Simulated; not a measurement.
`C[N]=[W]([F])([Cl])([Cl])[Cl]` + H₂O → `C[N]=[W]([OH])([F])([Cl])[Cl]` + HCl at 700 K and 1 bar (formal hydrolysis of a W–Cl bond).

Program: an electronic-structure code. Geometries: PBE0-D4/def2-TZVP. ΔE: electronic, gas phase. CCSD(T)/CBS adds triple-zeta CCSD(T) − MP2 to the extrapolated MP2 energy (def2 sets, frozen cores). This one scheme is used for every species. def2 core potentials past Kr. For W outer-core shells are correlated without core-valence functions, which leaves a few kJ/mol of doubt a bond. One conformer a species, not always the lowest.

```csv
species,CCSD(T)/CBS energy (Eh),H − E (kJ/mol),S (J/(mol·K))
`C[N]=[W]([F])([Cl])([Cl])[Cl]`,-1640.85645,224.2,583.3
H₂O,-76.37941,80.5,218.4
`C[N]=[W]([OH])([F])([Cl])[Cl]`,-1256.83712,261.4,575.8
HCl,-460.38127,38.4,211.8
```

H − E and S are ideal-gas, rigid-rotor, harmonic terms from PBE0-D4/def2-TZVP, for one conformer and one mirror image of each species. 1 Eh = 2625.50 kJ/mol, R = 8.31446 J/(mol·K).

By hand: ΔE, ΔH, ΔS and ΔG.

ΔE = (-1256.83712) + (-460.38127) − (-1640.85645) − (-76.37941) = 0.01747 Eh = 45.9 kJ/mol. Δ(H − E) = 261.4 + 38.4 − 224.2 − 80.5 = -4.9, so ΔH = 41.0 kJ/mol. ΔS = 575.8 + 211.8 − 583.3 − 218.4 = -14.1 J/(mol·K). ΔG = 41.0 − 700 × (-14.1)/1000 = 50.9 kJ/mol.

By hand: the equilibrium constant, and the temperature at which ΔG would vanish if ΔH and ΔS stayed fixed.

log₁₀ K = −ΔG/(RT ln 10) = -3.8. ΔH and −TΔS have one sign here, so there is no such temperature.

The number of gas molecules stays the same, so ΔS is small and ΔH decides. A doubt of 5 kJ/mol in ΔE shifts log₁₀ K by 0.4 here. Other conformers and mirror images would add mixing entropy, several J/(mol·K) or more a flexible species. Modes under 60 cm⁻¹, often nearly free rotors, make the harmonic entropy too high. These are equilibria of isolated gas molecules and say nothing of rates. Largest T1 diagnostic: 0.019 (customary marks: 0.02 for closed shells, 0.045 for open ones).

Wall-clock times of runs on species here (2 to 11 atoms): PBE0-D4/def2-TZVP relaxation (4 runs), 0.65 to 77 s each on 2 threads, plus one NVIDIA H100 GPU for 2 of the runs; PBE0-D4/def2-TZVP vibrational analysis (4 runs), 0.8 s to 3.8 min each on 2 threads, plus one NVIDIA H100 GPU for 2 of the runs. The processor was AMD EPYC 7R13 (where recorded). Some hosts and some GPUs were shared with other jobs. The program was a development build.
